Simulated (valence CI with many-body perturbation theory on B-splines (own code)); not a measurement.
# Cm XXXIV: calculated level list

Calculated by configuration interaction combined with many-body perturbation theory (CI+MBPT): three valence electrons over a frozen Dirac-Fock core [Kr] 4d10 4f14, radial functions for each j: 9 s, 9 p, 8 d, 6 f, 3 g, 1 h, with the one-electron correlation potential Σ1, the two-electron term Σ2, the three-electron term Σ3, Breit, model QED; selected CI, second order for the rest, scaled by the run's own slope (own B-spline code, finite nucleus).

The last digits are not significant, and no measured levels were compared; by estimate large intervals hold to a few tenths of a per cent, small ones and those within an open d or f shell to about a per cent. The list stops below the first excitations out of the core.

Levels 1 to 7 of 7, with energies above the lowest level, (5s^2 5p1/2) J=1/2. "Leading %" is the weight of the configuration and term that name the level; weights of strongly mixed levels are sums over their largest components and can fall short, so below about 35 % the name and the second component can differ from the true leading terms, or belong to a minority configuration. In the jj column 3d3/2^4 stands for four electrons in 3d with j = 3/2. Lifetimes count E1, E2, E3, M1 and M2 decay at the calculated energies, and are blank where another channel may lead or the interval is too uncertain; long ones can be off by a factor of two.

```csv
No.,Configuration,Term,J,E (cm⁻¹),Leading %,Leading jj,g,Lifetime
1,5s2.5p,2P°,1/2,0,100,5s^2 5p1/2 (100 %),0.661,
2,5s.5p2,4P,1/2,610130,53,5s 5p1/2^2 (99 %),2.130,31.7 ps
3,5s2.5p,2P°,3/2,769690,99,5s^2 5p3/2 (99 %),1.331,154 ns
4,5s.5p2,4P,3/2,1307200,90,5s 5p1/2 5p3/2 (100 %),1.646,124 ps
5,5s.5p2,2D,5/2,1353500,61,5s 5p1/2 5p3/2 (99 %),1.350,70.6 ps
6,5s.5p2,2D,3/2,1413000,61,5s 5p1/2 5p3/2 (97 %),1.002,1.93 ps
7,5s.5p2,2P,1/2,1419500,69,5s 5p1/2 5p3/2 (98 %),1.265,1.20 ps
```

The ionisation energy to 5s2 1S_0 of the next ion comes out as 1180.7 eV (NIST: 1180 ± 60 eV (theoretical)). All 7 levels together are meant to be complete up to 1682500 cm⁻¹.

Timing: the run behind this took 79 s (wall time) on one thread of Arm Neoverse V2. The host was shared with other jobs, which can slow a run.
